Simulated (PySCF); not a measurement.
Nuclear repulsion and electron count by hand

System: F2, charge +1, doublet, geometry from GFN2-xTB (a state made from the parent by changing its charge; the spin is typed, not shown lowest). Level: CCSD(T)/cc-pVTZ in PySCF. Sums are taken with unrounded values, so a last digit can differ.

Coordinates (Å):

```
atom        x        y         z
----  -------  -------  --------
F1    0.00000  0.00000  -0.64677
F2    0.00000  0.00000   0.64677
```

Work out the nuclear repulsion energy and the numbers of alpha and beta electrons.

In atomic units each pair adds Z_i Z_j / r_ij, with r in bohr (1 bohr = 0.529177 Å).
| pair | r (Å) | r (bohr) | Z_i Z_j | term (Eh) |
|---|---|---|---|---|
| F1-F2 | 1.2935 | 2.4444 | 81 | 33.1363 |
The sum is 33.1363 Eh; PySCF gives 33.1363 Eh. The atomic numbers add up to 18, so at charge +1 there are 17 electrons; multiplicity 2 means 1 unpaired, so 9 alpha and 8 beta.
